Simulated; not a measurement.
Gas-phase reaction 2 R1 → P1, each structure at its B3LYP-D3(BJ)/def2-TZVP stationary point, reached from a drawn start (curvature not checked).
R1: N2 (SMILES N#N), charge 0, multiplicity 1.
P1, N4 (SMILES N#N.N#N) (charge 0, multiplicity 1):
```xyz
4

N      0.000     0.545    -2.056
N      0.000    -0.545    -2.056
N      0.000     0.000     1.510
N      0.000     0.000     2.601
```

P less R. No zero-point or thermal terms. One arrangement of each flexible species, with no search for the lowest. No counterpoise correction.

Cores are frozen in the correlated methods.

Run with an electronic-structure code. No computed number here is a measurement.

Total energies in hartree:

```csv
structure,PBE/def2-TZVPPD,B3LYP/def2-TZVPPD,CCSD(T)/aug-cc-pVQZ
R1,-109.452323,-109.573800,-109.406997
P1,-218.904924,-219.147397,-218.814543
```

Work out the reaction energy at each level in meV (1 hartree = 27211.38625 meV), and say how far PBE/def2-TZVPPD lies from CCSD(T)/aug-cc-pVQZ.


- PBE/def2-TZVPPD: (-218.904924) − 2 × (-109.452323) = -0.000278 hartree = -7.6 meV
- B3LYP/def2-TZVPPD: (-219.147397) − 2 × (-109.573800) = 0.000203 hartree = 5.5 meV
- CCSD(T)/aug-cc-pVQZ: (-218.814543) − 2 × (-109.406997) = -0.000549 hartree = -14.9 meV
PBE/def2-TZVPPD less CCSD(T)/aug-cc-pVQZ: 7.3 meV. CCSD(T)/aug-cc-pVQZ is the level counted from, the highest shown, and no exact or measured value.
